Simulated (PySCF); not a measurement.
# Al(SbMe3)F3: computed shieldings and shifts

Al(SbMe3)F3, C3H9AlF3Sb, point group C1.

Cartesian coordinates in Å; atom numbers follow the order of the lines, from 1:
```xyz
17

Al    0.009    0.112   -2.787
Sb    0.005   -0.027   -0.076
C     1.148    1.471    0.930
C    -1.889    0.205    0.882
C     0.727   -1.798    0.878
H     1.064    1.347    2.018
H     0.774    2.462    0.637
H     2.201    1.386    0.626
H    -2.322    1.172    0.591
H    -2.562   -0.598    0.553
H    -1.771    0.165    1.974
H     0.130   -2.657    0.544
H     1.776   -1.959    0.594
H     0.649   -1.693    1.969
F     1.642   -0.030   -3.104
F    -0.658    1.632   -2.974
F    -0.951   -1.190   -3.195
```

GIAO calculations in PySCF 2.14 on the PBE0-D3(BJ)/def2-SVP structure: isolated species, scalar relativity only through the core potential, equivalent atoms averaged; basis pcSseg-1 (pcSseg-2 on Al, def2-TZVP on Sb).

Question: Give the isotropic shieldings (ppm) with B3LYP, PBE, PBE0.

Answer: 
```csv
atoms,environment,B3LYP,PBE,PBE0
Al1,"aluminium bonded to 3 F, Sb",499.4,490.4,505.2
F15/F16/F17,fluorine bonded to Al,349.2,333.6,351.8
C3/C4/C5,"carbon bonded to Sb, 3 H",176.8,176.7,182.6
H6/H7/H8/H9/H10/H11/H12/H13/H14,hydrogen on a carbon bonded to Sb,30.54,30.36,30.42
HOMO–LUMO gap (eV),–,7.31,5.76,7.73
```

Question: And the chemical shifts, against references computed in the same way?

Answer: 
```tsv
atoms	nucleus, reference	B3LYP	PBE	PBE0
Al1	27Al, [Al(H2O)6]3+	71.8	70.4	71.0
F15/F16/F17	19F, CFCl3	-177.3	-188.8	-174.6
C3/C4/C5	13C, TMS	2.5	3.3	1.8
H6/H7/H8/H9/H10/H11/H12/H13/H14	1H, TMS	0.84	0.84	0.85
```

Question: Which part of the shielding of Al1 depends on the functional?

Answer: Diamagnetic: B3LYP 795, PBE 796, PBE0 794 ppm; paramagnetic: B3LYP -295, PBE -305, PBE0 -289 ppm. The diamagnetic part, set mainly by inner electrons, hardly moves; the paramagnetic part goes with low-lying magnetically allowed excitations and carries the spread.

Sb is described by an effective core potential, so it has no shielding of its own here; spin–orbit effects on the atoms bonded to it, which can be large, are absent, and the values of these neighbours are rough. Unscaled 19F shifts against computed CFCl3 carry errors that often reach 10 to 50 ppm.

Time and hardware: 3 timed runs behind this (inputs of 17 atoms) took 49 to 59 s of wall time each, on one thread of Arm Neoverse V2. The hosts were shared, so the times are rough.
